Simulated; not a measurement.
Ti(OiPr)2Cl2 (C6H14Cl2O2Ti), relaxed as a singlet with RKS PBE-D4/def2-SVP, starting from the GFN2-xTB geometry. Force threshold 0.03 eV/Å.

Start:

| atom | x (Å) | y (Å) | z (Å) |
| --- | --- | --- | --- |
| Ti1 | 0.429 | 0.391 | -1.020 |
| O2 | -0.328 | -1.118 | -0.883 |
| C3 | 0.149 | -2.305 | -0.331 |
| C4 | 1.018 | -1.973 | 0.892 |
| C5 | 0.959 | -3.061 | -1.389 |
| H6 | -0.718 | -2.916 | -0.018 |
| H7 | 1.863 | -1.348 | 0.571 |
| H8 | 1.395 | -2.883 | 1.352 |
| H9 | 0.429 | -1.419 | 1.627 |
| H10 | 0.329 | -3.265 | -2.255 |
| H11 | 1.801 | -2.440 | -1.705 |
| H12 | 1.329 | -4.002 | -0.990 |
| O13 | 0.530 | 1.291 | 0.413 |
| C14 | -0.460 | 2.023 | 1.065 |
| C15 | -1.798 | 1.278 | 0.938 |
| C16 | -0.548 | 3.419 | 0.439 |
| H17 | -0.182 | 2.111 | 2.132 |
| H18 | -2.062 | 1.194 | -0.125 |
| H19 | -2.586 | 1.811 | 1.466 |
| H20 | -1.703 | 0.273 | 1.359 |
| H21 | 0.419 | 3.914 | 0.514 |
| H22 | -0.814 | 3.321 | -0.617 |
| H23 | -1.296 | 4.021 | 0.947 |
| Cl24 | -0.606 | 1.406 | -2.618 |
| Cl25 | 2.452 | 0.276 | -1.763 |

Question: Estimate the energy that the relaxation releases and the steps that it takes.

Answer: 0.82 eV, in 12 steps; 24 s on 2 threads of AMD EPYC 7R13 on a shared host and a share (18 GiB) of an NVIDIA H100 80GB HBM3. The force fell under the threshold at step 6, but the optimiser went on and released 0.004 eV more. No frequencies were taken in this run, so the end may be a saddle point.

Question: Does the start keep its bonding and symmetry?

Answer: By distances, no bond broke or formed. The bond that changes most is Ti1–Cl24, from 2.16 to 2.23 Å (atoms count from 1). Point group C2 at the start, C2 at the end, both within 0.05 Å.

Question: Predict the relaxed structure.

Answer: 
```xyz
25

Ti    0.5879    0.5299   -1.3931
O     0.0560   -1.1158   -1.0751
C     0.2521   -2.3623   -0.4176
C     0.9252   -2.1311    0.9366
C     1.0546   -3.2786   -1.3403
H    -0.7635   -2.7952   -0.2549
H     1.9294   -1.6794    0.7916
H     1.0466   -3.0891    1.4804
H     0.3223   -1.4471    1.5673
H     0.5293   -3.4165   -2.3060
H     2.0491   -2.8318   -1.5455
H     1.1996   -4.2736   -0.8740
O     0.3729    1.5004    0.0577
C    -0.4925    2.1444    0.9854
C    -1.7950    1.3520    1.1117
C    -0.7072    3.5873    0.5305
H     0.0386    2.1389    1.9668
H    -2.3244    1.3298    0.1357
H    -2.4635    1.8176    1.8630
H    -1.5947    0.3073    1.4244
H     0.2612    4.1202    0.4537
H    -1.1924    3.6011   -0.4671
H    -1.3520    4.1321    1.2487
Cl   -0.6948    1.4300   -2.9776
Cl    2.7552    0.4295   -1.9025
```
Bond lengths: 4 × C–C 1.53 Å; 2 × C–O 1.42 Å; 2 × Cl–Ti 2.23 Å; 2 × O–Ti 1.76 Å; 14 × C–H 1.11 to 1.12 Å.
